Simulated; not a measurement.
Values are calculated unless marked as measured or tabulated.
All-electron atom: Mn2+ in [Ar] 3d5.

Level of theory: non-relativistic Kohn-Sham, exchange-only LDA, spin-polarised, spherical densities, point nucleus; open shells are filled with parallel spins first (a radial shooting solver on a logarithmic mesh with Libxc functionals).

Energy parts (eV):
total: -31178.376
kinetic: 31178.376
electron-nucleus: -73846.714
Hartree: 12775.035
exchange: -1285.072

Orbitals (lengths in bohr, moments of r in powers of bohr; r(90%) holds 90 % of the orbital's charge):
orbital  occ.  eigenvalue (eV)  r(90%)
1s up       1        -6373.692   0.110
1s down     1        -6373.698   0.110
2s up       1        -746.9466   0.439
2s down     1        -744.3964   0.438
2p up       3        -643.2327   0.408
2p down     3        -641.2958   0.407
3s up       1        -101.8127    1.29
3s down     1         -95.9328    1.30
3p up       3         -72.2812    1.40
3p down     3         -66.4802    1.41
3d up       5         -25.0700    1.95
3d down     0         -19.5665    2.08

The highest occupied level is 3d up at -25.070 eV. The density falls to 0.001 e/bohr^3 at r = 3.07 bohr. Spin moment in Bohr magnetons: 5. The spin density at the nucleus is -1.304 e/bohr^3 (1s -0.057, 2s -1.945, 3s 0.698), a Fermi contact field of -68.4 T. Virial ratio -V/T = 2.00000. The electron density at the nucleus is 1.051e+04 e/bohr^3. Summed over all electrons, <r^2> = 16.55 bohr^2, which gives a Langevin (diamagnetic) susceptibility term of -13.1 x 10^-6 cm^3/mol.

Run time: the calculation behind this took 0.21 s on one thread (processor not recorded).
